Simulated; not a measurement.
Cf, configuration [Rn] 5f10 7s2 (the NIST ground configuration). All-electron calculation, scalar-relativistic Kohn-Sham, LDA (Slater exchange, VWN5 correlation), spin-polarised, spherical densities, point nucleus; open shells are filled with parallel spins first (spin-orbit coupling, left out, can overturn this in heavy ions). Program: a radial shooting solver on a logarithmic mesh with Libxc functionals.

Local quantities along the radius. ELF = 1/(1 + alpha^2) is the electron localisation function; alpha = (tau - tau_W)/tau_unif compares the Pauli kinetic energy density with that of the uniform gas (summed over spins). tau is taken from the large components.

r (bohr)	ELF	alpha
0.001661	0.999	0.02775
0.002325	0.999	0.03778
0.003253	0.997	0.05621
0.004552	0.991	0.09396
0.00637	0.968	0.1815
0.008985	0.853	0.4143
0.01257	0.528	0.9463
0.01759	0.335	1.410
0.02462	0.519	0.9636
0.03445	0.739	0.5943
0.04821	0.629	0.7678
0.06746	0.350	1.361
0.0944	0.595	0.8243
0.1321	0.648	0.7374
0.1848	0.317	1.468
0.2587	0.668	0.7055
0.362	0.568	0.8721
0.5065	0.342	1.387
0.7088	0.635	0.7580
0.9918	0.451	1.104
1.388	0.503	0.9938
1.958	0.413	1.192
2.74	0.159	2.298
3.834	0.353	1.354
5.364	0.824	0.4624
7.507	0.850	0.4200
10.5	0.324	1.445

On this mesh the ELF has minima near r = 0.018, 0.067, 0.18, 0.43, 1.2, 2.7 bohr, which separate the shells, and maxima near 0.034 (0.74), 0.11 (0.70), 0.31 (0.71), 0.71 (0.64), 1.7 (0.51), 6.3 (0.88).

Self-consistent cycle (total energy in hartree, residual of the potential): 1: -32927.85688, 1e+01; 2: -32931.44564, 7e+00; 3: -32930.39468, 2e+00; 4: -32929.85226, 3e-01; 5: -32929.84418, 1e-01; 6: -32929.85373, 2e-02; 7: -32929.85477, 2e-03; 8: -32929.85480, 1e-03; 9: -32929.85481, 2e-04; 10: -32929.85481, 4e-05; 11: -32929.85481, 5e-06; 12: -32929.85481, 2e-07; 13: -32929.85481, 1e-07; 14: -32929.85481, 5e-08; 15: -32929.85481, 6e-09.

Cost: the calculation behind this needed 0.47 s on one thread (processor not recorded).
